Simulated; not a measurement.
Relaxation of Si(Me)2Cl2 (multiplicity 1). Method: PBE/def2-TZVP, unrestricted as run.

Input:
```yaml
crystal:
  periodic: [false, false, false]
  atoms:
    - { symbol: C, position_ang: [1.4831, -0.557, -0.4007] }
    - { symbol: Si, position_ang: [0.0605, 0.6693, -0.0975] }
    - { symbol: C, position_ang: [-1.5426, -0.2138, 0.536] }
    - { symbol: Cl, position_ang: [0.5933, 2.036, 1.215] }
    - { symbol: Cl, position_ang: [-0.3626, 1.5487, -1.8694] }
    - { symbol: H, position_ang: [1.1912, -1.3445, -1.1197] }
    - { symbol: H, position_ang: [2.3713, -0.0488, -0.7507] }
    - { symbol: H, position_ang: [1.7091, -1.0555, 0.5307] }
    - { symbol: H, position_ang: [-2.3065, 0.5309, 0.6701] }
    - { symbol: H, position_ang: [-1.8644, -0.8906, -0.1762] }
    - { symbol: H, position_ang: [-1.3324, -0.6747, 1.4625] }
basis:
  gaussian: { orbitals: def2-TZVP }
hamiltonian:
  xc: pbe
magnetization:
  spin_polarized: true
  initial_magnetization: 0
relax:
  f_tol: 0.004
  max_steps: 150
  escape_saddle: false
```

Output:

```
[...]
integrals: 0.16 GiB planned
1388 factors; their error is unknown
mean field: 1.19 GiB planned
mean field evaluation 1: about -35065.8650 eV, gradient 6.1e1 eV
mean field evaluation 2: about -35041.1271 eV, gradient 8.3e1 eV
mean field evaluation 4: about -35082.5525 eV, gradient 7.6e0 eV
mean field evaluation 8: about -35082.7815 eV, gradient 2.5e-1 eV
mean field evaluation 16: about -35082.7817 eV, gradient 7.7e-5 eV
mean field -35082.78174626 eV, -1289.2684492115 hartree, gradient 1.8e-5 eV, S^2 0.000000; 0 other end points of the search recorded, 0 dependent functions left out
the calculation of the forces begins
reference -35082.78178979 eV, -1289.2684508114 hartree; 33, 33 occupied and 176, 176 virtual orbitals, 1388 factors
relax step   1: F+E_penalty+E_count = -35082.78174626 eV  Δ(F+E_penalty+E_count) = +0.000e0 eV  max|allowed force component| = 2.809e0 eV/Å  Δτ_max = 0.0000 Å  (31 SCF iters, accepted)
these checks for a lower state are left out or cut short: starts, cluster_reference, orbital_swaps, neighbouring_geometries, increment
integrals: 0.16 GiB planned
1388 factors; their error is unknown
mean field: 1.19 GiB planned
mean field -35083.07269481 eV, -1289.2791413735 hartree, gradient 1.2e-5 eV, S^2 0.000000; 0 other end points of the search recorded, 0 dependent functions left out
the calculation of the forces begins
reference -35083.07273849 eV, -1289.2791429786 hartree; 33, 33 occupied and 176, 176 virtual orbitals, 1388 factors
relax step   2: F+E_penalty+E_count = -35083.07269481 eV  Δ(F+E_penalty+E_count) = -2.909e-1 eV  max|allowed force component| = 9.957e-1 eV/Å  Δτ_max = 0.0668 Å  (31 SCF iters, accepted)
these checks for a lower state are left out or cut short: starts, cluster_reference, orbital_swaps, neighbouring_geometries, increment
integrals: 0.16 GiB planned
1388 factors; their error is unknown
mean field: 1.19 GiB planned
mean field evaluation 32: about -35083.1032 eV, gradient 1.6e-5 eV
mean field -35083.10319471 eV, -1289.2802622243 hartree, gradient 1.6e-5 eV, S^2 0.000000; 0 other end points of the search recorded, 0 dependent functions left out
the calculation of the forces begins
reference -35083.10323827 eV, -1289.2802638249 hartree; 33, 33 occupied and 176, 176 virtual orbitals, 1388 factors
relax step   3: F+E_penalty+E_count = -35083.10319471 eV  Δ(F+E_penalty+E_count) = -3.050e-2 eV  max|allowed force component| = 1.146e-1 eV/Å  Δτ_max = 0.0451 Å  (31 SCF iters, accepted)
these checks for a lower state are left out or cut short: starts, cluster_reference, orbital_swaps, neighbouring_geometries, increment
integrals: 0.16 GiB planned
1388 factors; their error is unknown
mean field: 1.19 GiB planned
mean field -35083.10605102 eV, -1289.2803671917 hartree, gradient 1.6e-5 eV, S^2 0.000000; 0 other end points of the search recorded, 0 dependent functions left out
the calculation of the forces begins
reference -35083.10609452 eV, -1289.2803687901 hartree; 33, 33 occupied and 176, 176 virtual orbitals, 1388 factors
relax step   4: F+E_penalty+E_count = -35083.10605102 eV  Δ(F+E_penalty+E_count) = -2.856e-3 eV  max|allowed force component| = 3.875e-2 eV/Å  Δτ_max = 0.0276 Å  (32 SCF iters, accepted)
these checks for a lower state are left out or cut short: starts, cluster_reference, orbital_swaps, neighbouring_geometries, increment
integrals: 0.16 GiB planned
1388 factors; their error is unknown
mean field: 1.19 GiB planned
mean field -35083.10635615 eV, -1289.2803784048 hartree, gradient 2.4e-5 eV, S^2 0.000000; 0 other end points of the search recorded, 0 dependent functions left out
the calculation of the forces begins
reference -35083.10639966 eV, -1289.2803800039 hartree; 33, 33 occupied and 176, 176 virtual orbitals, 1388 factors
relax step   5: F+E_penalty+E_count = -35083.10635615 eV  Δ(F+E_penalty+E_count) = -3.051e-4 eV  max|allowed force component| = 9.024e-3 eV/Å  Δτ_max = 0.0058 Å  (24 SCF iters, accepted)
these checks for a lower state are left out or cut short: starts, cluster_reference, orbital_swaps, neighbouring_geometries, increment
integrals: 0.16 GiB planned
1388 factors; their error is unknown
mean field: 1.19 GiB planned
mean field -35083.10637531 eV, -1289.2803791091 hartree, gradient 1.1e-5 eV, S^2 0.000000; 0 other end points of the search recorded, 0 dependent functions left out
the calculation of the forces begins
reference -35083.10641883 eV, -1289.2803807084 hartree; 33, 33 occupied and 176, 176 virtual orbitals, 1388 factors
relax step   6: F+E_penalty+E_count = -35083.10637531 eV  Δ(F+E_penalty+E_count) = -1.916e-5 eV  max|allowed force component| = 1.821e-3 eV/Å  Δτ_max = 0.0040 Å  (24 SCF iters, accepted)
integrals: 0.16 GiB planned
1388 factors; their error is unknown
mean field: 1.19 GiB planned
mean field evaluation 64: about -35083.1064 eV, gradient 3.4e-3 eV
mean field -35083.10637531 eV, -1289.2803791091 hartree, gradient 1.3e-5 eV, S^2 0.000000; 1 other end points of the search recorded, 0 dependent functions left out
the calculation of the forces begins
reference -35083.10641883 eV, -1289.2803807084 hartree; 33, 33 occupied and 176, 176 virtual orbitals, 1388 factors
Total energy: -35083.10641883 eV, -1289.2803807084 hartree
Atom 0 at     1.462828    -0.564509    -0.384179 Å, force    -0.001007    -0.001292     0.000410 eV/Å
Atom 1 at     0.043759     0.612881    -0.109733 Å, force     0.000089     0.001821    -0.000369 eV/Å
Atom 2 at    -1.516667    -0.190055     0.519306 Å, force     0.000800    -0.001334    -0.000064 eV/Å
Atom 3 at     0.639218     2.061174     1.253693 Å, force    -0.000108    -0.000850    -0.000074 eV/Å
Atom 4 at    -0.380168     1.568575    -1.903613 Å, force     0.000100    -0.000589     0.000455 eV/Å
Atom 5 at     1.186114    -1.328955    -1.124901 Å, force    -0.000101     0.000262     0.000038 eV/Å
Atom 6 at     2.345783    -0.025710    -0.753428 Å, force     0.001232     0.000568    -0.000552 eV/Å
Atom 7 at     1.729402    -1.066270     0.557514 Å, force    -0.000092     0.000229     0.000004 eV/Å
Atom 8 at    -2.306970     0.559538     0.659968 Å, force    -0.001328     0.000874     0.000115 eV/Å
Atom 9 at    -1.874139    -0.942769    -0.198497 Å, force     0.000263    -0.000007     0.000012 eV/Å
Atom 10 at    -1.329158    -0.683899     1.483968 Å, force     0.000151     0.000317     0.000024 eV/Å
Dipole moment:    -0.034338    -0.481265     0.086178 e Å
```

Vibrations at the relaxed geometry, end of the output:

```
Atom 3 at     0.639218     2.061174     1.253693 Å, force    -0.000056    -0.000844    -0.000103 eV/Å
Atom 4 at    -0.380168     1.568575    -1.903612 Å, force     0.000068    -0.000578     0.000478 eV/Å
Atom 5 at     1.186114    -1.328955    -1.124901 Å, force    -0.000089     0.000265     0.000013 eV/Å
Atom 6 at     2.345783    -0.025710    -0.753428 Å, force     0.001241     0.000572    -0.000516 eV/Å
Atom 7 at     1.729402    -1.066270     0.557514 Å, force    -0.000102     0.000232    -0.000011 eV/Å
Atom 8 at    -2.306970     0.559538     0.659968 Å, force    -0.001336     0.000878     0.000086 eV/Å
Atom 9 at    -1.874139    -0.942769    -0.198497 Å, force     0.000286     0.000005     0.000005 eV/Å
Atom 10 at    -1.329158    -0.683899     1.483968 Å, force     0.000165     0.000345     0.000038 eV/Å
Dipole moment:    -0.034339    -0.481266     0.086178 e Å
Vibrations: 149.99 152.32 161.56 161.72 210.67 215.32 229.23 450.12 527.03 669.04 683.37 737.86 783.89 813.46 837.36 1233.68 1238.47 1394.28 1395.78 1401.55 1409.51 2976.76 2978.09 3058.39 3060.38 3070.50 3070.55 cm⁻¹, zero-point energy 2.050133 eV
```

Outcome: the intended bonds are there, in a shape that is tetrahedral; minimum. No other multiplicity that converged ends lower. <S²> = 0.00. Bonds are judged by distance (1.2 times the sum of covalent radii, 1.32 for bridging hydrogen, 1.5 where pieces are held stiffly; atoms across a flat four-ring of two O, N, S or halogen bridges, and doubly bridged s-block atoms, are not joined).
